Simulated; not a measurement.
Results at the PBE0-D4/def2-TZVP geometry: HOMO energy (ωB97M-V/def2-TZVPP) -9.50 eV; HOMO–LUMO gap (PBE0/def2-TZVPP) 6.97 eV; size of the dipole moment (PBE/def2-TZVPP) 0.02 D.

Which molecule gave them?
A. `[CH3][In-]1([CH3])[Br+][In-]([CH3])([CH3])[Br+]1`
B. `Cl[B@H-]1[F+][B@H-](Cl)[F+]1`
C. `[F][In-]1([F])[SH+][In-]([F])([F])[SH+]1`
D. `C[O+]1[In@H-]([F])[O+](C)[In@@H-]1[F]`

A. The others give `C[O+]1[In@H-]([F])[O+](C)[In@@H-]1[F]`: -10.85, 7.33, 3.47; `Cl[B@H-]1[F+][B@H-](Cl)[F+]1`: -11.52, 9.11, 0.00; `[F][In-]1([F])[SH+][In-]([F])([F])[SH+]1`: -11.49, 6.67, 0.01.

Wall-clock times of runs on species here: PBE0-D4/def2-TZVP vibrational analysis (3 runs), 1.8 to 5.7 min each. They ran on 2 to 4 threads of Arm Neoverse V2 (where recorded), plus one NVIDIA H100 GPU for 2 of the runs. Some shared hosts and GPUs; development build.
